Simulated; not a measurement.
Polarisability of the uranium ion U3+, [Rn] 5f3, at imaginary frequency. Calculated with a radial shooting solver on a logarithmic mesh with Libxc functionals: scalar-relativistic Kohn-Sham, LB94 model potential, spin-polarised, spherical densities, finite nucleus; open shells are filled with parallel spins first (spin-orbit coupling, left out, can overturn this in heavy ions); Fermi nuclear charge, rms radius 5.8571 fm. Response by self-consistent Sternheimer equations with the Hartree and adiabatic LDA kernel, the relativistic mass of each level held fixed and spin-orbit coupling left out.

w (hartree),alpha1(iw) (bohr^3)
0.00266,10.95
0.0143,10.94
0.0360,10.84
0.0697,10.55
0.118,10.03
0.186,9.331
0.280,8.581
0.413,7.760
0.605,6.730
0.892,5.385
1.35,3.819
2.12,2.332
3.59,1.189
6.94,0.4572
17.5,0.1056

Static values: alpha1 = 10.95 bohr^3 (1.623 angstrom^3; uncoupled 22.75).

Timing: the calculation behind this needed 2.7 s (wall time) on one thread (processor not recorded).
